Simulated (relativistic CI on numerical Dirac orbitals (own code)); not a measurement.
# Sensitivity of the levels of Cm³⁹⁺ to α and to the nuclear radius

Computed by Dirac-Coulomb-Breit CI, orbitals from a KLI potential per configuration, derivatives by finite differences, unscaled Slater integrals, QED left out (own radial code, finite nucleus).

CI space (outside the closed core [Ar] 3d10): 4s2.4p6.4d10.4f11, 4s2.4p6.4d9.4f12, 4s2.4p6.4d10.4f10.5s, 4s2.4p6.4d8.4f13, 4s2.4p6.4d10.4f9.5s2, 4s2.4p5.4d10.4f12, 4s.4p6.4d10.4f12, 4s2.4p4.4d10.4f13. Levels of other configurations are missing.

With x = (α/α₀)² − 1 an excitation energy changes as ω = ω₀ + qx; K = 2q/ω₀ is the relative enhancement. Terms are leading LS components, so labels can repeat. The field-shift factor is F = δν/δ⟨r²⟩ for the transition from the lowest level.

Lowest level 4s2.4p6.4d10.4f11 4I°_15/2.

```
                     Level  ω₀ (cm⁻¹)  q (cm⁻¹)  F (GHz/fm²)
 4s2.4p6.4d10.4f11 2G°_9/2      37601     -2946        0.699
4s2.4p6.4d10.4f11 2H°_11/2      51564      2288         1.73
 4s2.4p6.4d10.4f11 2P°_3/2      60447     -1369         1.56
 4s2.4p6.4d10.4f11 2D°_5/2     104756      7568         3.84
4s2.4p6.4d10.4f11 4I°_13/2     114054    114300           16
 4s2.4p6.4d10.4f11 2F°_7/2     127825     13900         5.36
 4s2.4p6.4d10.4f11 2H°_9/2     148536    115500         17.1
4s2.4p6.4d10.4f11 4G°_11/2     158788    114400         17.3
 4s2.4p6.4d10.4f11 4F°_7/2     162303    112800         17.2
 4s2.4p6.4d10.4f11 4S°_3/2     167296    115600         17.6
4s2.4p6.4d10.4f11 2K°_15/2     171580    106100         16.9
 4s2.4p6.4d10.4f11 4G°_9/2     184444    116700         18.3
 4s2.4p6.4d10.4f11 2D°_5/2     192661    108500         17.6
```

At this charge energies of transitions that change n are usually good to better than 1 %, and those within a shell (Δn = 0) to a few per cent. Terms inside the open d or f shell come out 10 to 20 % too wide with unscaled integrals.

(1) Which transition from the lowest level has the largest |K|?

Results:

(1) 4s2.4p6.4d10.4f11 4I°_13/2 at 114054 cm⁻¹, K = 2.
